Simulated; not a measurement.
In XVIII, configuration [Ar] 3d10 4s2 4p2. All-electron calculation, scalar-relativistic Kohn-Sham, PBE, spin-polarised, spherical densities, finite nucleus; open shells are filled with parallel spins first (spin-orbit coupling, left out, can overturn this in heavy ions); Fermi nuclear charge, rms radius 4.6156 fm. Program: a radial shooting solver on a logarithmic mesh with Libxc functionals.

Normalised radial functions P(r) = r R(r), r in bohr:

r,3d up,3d down,4s up
0.001151,0.0000,0.0000,0.0682
0.001475,0.0000,0.0000,0.0846
0.00189,0.0000,0.0000,0.1043
0.002422,0.0001,0.0001,0.1279
0.003104,0.0001,0.0001,0.1554
0.003977,0.0002,0.0002,0.1869
0.005097,0.0005,0.0005,0.2215
0.006531,0.0010,0.0010,0.2575
0.00837,0.0020,0.0020,0.2916
0.01073,0.0040,0.0040,0.3186
0.01374,0.0078,0.0078,0.3303
0.01761,0.0152,0.0152,0.3160
0.02257,0.0293,0.0293,0.2630
0.02869,0.0541,0.0541,0.1641
0.03677,0.0997,0.0997,0.0083
0.04712,0.1780,0.1781,-0.1902
0.06038,0.3058,0.3060,-0.3924
0.07737,0.5008,0.5011,-0.5272
0.09915,0.7727,0.7733,-0.5042
0.1271,1.1090,1.1098,-0.2580
0.1628,1.4582,1.4592,0.1818
0.2086,1.7268,1.7276,0.6362
0.2674,1.8037,1.8045,0.8158
0.3426,1.6214,1.6223,0.4948
0.4391,1.2179,1.2182,-0.2635
0.5582,0.7506,0.7489,-1.0321
0.7153,0.3497,0.3464,-1.3854
0.9166,0.1155,0.1134,-1.1269
1.175,0.0244,0.0238,-0.5822
1.505,0.0029,0.0028,-0.1830
1.929,0.0002,0.0002,-0.0314
2.472,0.0000,0.0000,-0.0026

3d up: eigenvalue -860.52 eV, 0 radial nodes, <r> = 0.318 bohr, 90 % of the charge inside 0.500 bohr. 3d down: eigenvalue -859.53 eV, 0 radial nodes, <r> = 0.318 bohr, 90 % of the charge inside 0.499 bohr. 4s up: eigenvalue -494.18 eV, 3 radial nodes at r = 0.0372, 0.148, 0.406 bohr, <r> = 0.754 bohr, 90 % of the charge inside 1.07 bohr.

The calculation behind this took 0.14 s on one thread (processor not recorded).
